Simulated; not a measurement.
**C2H5BSi: where a starting geometry ends**

The starting geometry of this gas-phase singlet was optimised with GFN2-xTB.

```yaml
atoms:
  - { symbol: C, position_ang: [-1.3684, -1.0163, -0.2845] }
  - { symbol: C, position_ang: [-0.2201, 0.1610, 1.8591] }
  - { symbol: B, position_ang: [-0.1347, -0.5298, 0.4301] }
  - { symbol: Si, position_ang: [-1.3257, -1.8003, -1.8853] }
  - { symbol: H, position_ang: [0.9322, -0.6587, -0.0671] }
  - { symbol: H, position_ang: [0.2321, 1.1531, 1.8398] }
  - { symbol: H, position_ang: [-2.3369, -0.8848, 0.1964] }
  - { symbol: H, position_ang: [0.3435, -0.4119, 2.5963] }
  - { symbol: H, position_ang: [-1.2345, 0.2714, 2.2393] }
```

Question: Predict what becomes of its bonds when it is optimised with PBE0-D3(BJ)/pcseg-1.

Answer: New bonds form, giving a structure with H5 bridging B3 and Si4, given below by its coordinates. Distances that change by over a tenth: B3–H5 (1.18 → 1.31 Å). Contacts that close: B3–Si4 (2.90 → 2.15 Å), Si4–H5 (3.12 → 1.73 Å).

The energy falls by 0.87 eV over 14 steps:

```csv
step,E − E(last) (eV)
1,0.872
2,0.762
4,0.481
5,0.291
7,0.065
8,0.020
10,0.000
11,0.000
13,0.000
14,0.000
```

Final geometry (Å):

```csv
atom,x (Å),y (Å),z (Å)
C,-1.6830,-1.0255,-0.2537
C,-0.1405,0.1603,1.8466
B,-0.5399,-0.5397,0.5071
Si,-0.4527,-1.4857,-1.4253
H,0.5433,-0.7832,-0.1969
H,0.3922,1.1024,1.6574
H,-2.7564,-1.0571,-0.1086
H,0.5431,-0.4687,2.4333
H,-1.0185,0.3809,2.4642
```

Frequencies at the end are all real (lowest 96 cm⁻¹). Run with an electronic-structure code, 13 s on 2 threads of Intel(R) Xeon(R) Platinum 8488C (Sapphire Rapids), on a shared host.
